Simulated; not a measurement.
Basis sets compared for the cluster C₇H₅⁺. Charge 1, multiplicity 1. Geometry r2SCAN-D4/def2-SVP. The program on 4 threads of Arm Neoverse V2 on a shared host; times are rough, and most runs start from earlier orbitals.

```xyz
12

C    -1.096    1.729   -1.378
C    -0.773    0.552   -1.257
C     0.690    1.382    1.924
C    -0.471   -0.801   -1.254
C     0.710   -1.031    0.932
C     0.200   -1.533   -0.269
C     0.665    0.273    1.402
H    -1.373    2.770   -1.467
H     0.340   -2.601   -0.457
H     1.213   -1.750    1.596
H     0.702    2.367    2.369
H    -0.807   -1.358   -2.141
```

The restricted singlet is unstable towards broken spin symmetry in Hartree–Fock (as tested in another run); at PBE-D4/def2-SVP, PBE-D4/def2-TZVP, PBE0-D4/def2-SVP, PBE0-D4/def2-TZVP this wasn't settled. Another isomer (singlet) lies 2.02 eV lower at PBE0-D4/def2-TZVP; other spin states weren't run for this one.

| level | functions | energy (Eh) | HOMO (eV) | LUMO (eV) | wall time |
| --- | --- | --- | --- | --- | --- |
| PBE-D4/def2-SVP | 123 | -268.7580 | -11.75 | -9.96 | 0.9 s |
| PBE0-D4/def2-SVP | 123 | -268.7656 | -12.87 | -9.29 | 1.1 s |

**Question.** Estimate the rows for PBE-D4/def2-TZVP (with forces), PBE0-D4/def2-TZVP.

**Answer.** 
| level | functions | energy (Eh) | HOMO (eV) | LUMO (eV) | wall time |
| --- | --- | --- | --- | --- | --- |
| PBE-D4/def2-TZVP (with forces) | 247 | -269.0486 | -11.73 | -9.93 | 2.3 s |
| PBE0-D4/def2-TZVP | 247 | -269.0538 | -12.82 | -9.23 | 4 s |
